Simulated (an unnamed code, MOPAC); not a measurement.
Vertical ionisation energy to the doublet of boron compounds, in eV, species as SMILES. Set-up: open shells spin-unrestricted; PM7 with its own dispersion and hydrogen-bond terms; no spin-orbit coupling; frozen cores in correlated levels; each state is the SCF solution reached for its charge and spin; non-relativistic. CBS marks a two-point X^-3 extrapolation of the correlation energy; Hartree-Fock from the larger set. The bracket is a focal-point correction in the basis named. First-principles rows: single points at B3LYP-D3(BJ) geometries (unnamed code). Semi-empirical rows: differences of heats of formation at the shared geometry for vertical values.

RI-MP2/CBS(aug-cc-pV(T+d)Z,aug-cc-pV(Q+d)Z)+[CCSD(T)-MP2]/aug-cc-pV(T+d)Z (unnamed code) is a level with limits of its own, not a measurement.

The rows were drawn at random among computed neutral closed-shell members with both values; the withheld row is one of them. Species whose geometry shows other bonds than their SMILES are left out. No case is left out for the size of its miss. Left out are saddle points of the reference geometry, anions that the best level run finds unbound, excited spin states, species near biochemistry, 298 K rows of species without real B3LYP wavenumbers, cases with under five habitual levels, runs that failed or that the program found above a lower state of the same kind, table entries that another table contradicts, and a share of species set aside by lot. Sets whose x spans too little, or whose line has r² under 0.6, are not shown.

```json
[
 {"case": "CB(C)Cl [chloro(dimethyl)borane]", "PM7 (MOPAC) (x)": "10.40", "RI-MP2/CBS(aug-cc-pV(T+d)Z,aug-cc-pV(Q+d)Z)+[CCSD(T)-MP2]/aug-cc-pV(T+d)Z (unnamed code) (y)": "11.00"},
 {"case": "BB (B2H4)", "PM7 (MOPAC) (x)": "10.33", "RI-MP2/CBS(aug-cc-pV(T+d)Z,aug-cc-pV(Q+d)Z)+[CCSD(T)-MP2]/aug-cc-pV(T+d)Z (unnamed code) (y)": "11.50"},
 {"case": "CB(C)O [dimethylborinic acid]", "PM7 (MOPAC) (x)": "10.51", "RI-MP2/CBS(aug-cc-pV(T+d)Z,aug-cc-pV(Q+d)Z)+[CCSD(T)-MP2]/aug-cc-pV(T+d)Z (unnamed code) (y)": "11.09"},
 {"case": "O=BF", "PM7 (MOPAC) (x)": "12.36", "RI-MP2/CBS(aug-cc-pV(T+d)Z,aug-cc-pV(Q+d)Z)+[CCSD(T)-MP2]/aug-cc-pV(T+d)Z (unnamed code) (y)": "13.66"},
 {"case": "C#CB(Cl)Cl [dichloro(ethynyl)borane]", "PM7 (MOPAC) (x)": "11.17", "RI-MP2/CBS(aug-cc-pV(T+d)Z,aug-cc-pV(Q+d)Z)+[CCSD(T)-MP2]/aug-cc-pV(T+d)Z (unnamed code) (y)": "11.31"},
 {"case": "CNB(O)O [methylaminoboronic acid]", "PM7 (MOPAC) (x)": "8.78", "RI-MP2/CBS(aug-cc-pV(T+d)Z,aug-cc-pV(Q+d)Z)+[CCSD(T)-MP2]/aug-cc-pV(T+d)Z (unnamed code) (y)": "9.76"}
]
```

Problem. Fit y = a + b·x by least squares, and use it to estimate the value at RI-MP2/CBS(aug-cc-pV(T+d)Z,aug-cc-pV(Q+d)Z)+[CCSD(T)-MP2]/aug-cc-pV(T+d)Z (unnamed code) for BN (BNH4), where PM7 (MOPAC) gives 10.94 eV.

Solution. Means: x 10.5917, y 11.3867. Sums about the means: Sxx 6.8555, Sxy 6.9913. Slope b = Sxy/Sxx = 1.02, intercept a = mean y - b·mean x = 0.583; the rows scatter about the line by 0.396 (root mean square), r² = 0.88. A constant shift, the mean of y - x, would give 11.73 eV. Prediction for BN (BNH4): 11.74 eV. The value at RI-MP2/CBS(aug-cc-pV(T+d)Z,aug-cc-pV(Q+d)Z)+[CCSD(T)-MP2]/aug-cc-pV(T+d)Z (unnamed code) is 11.44 eV, so the fit misses by +0.30 eV, against -0.50 eV without it. The fit is meant for species like these alone.
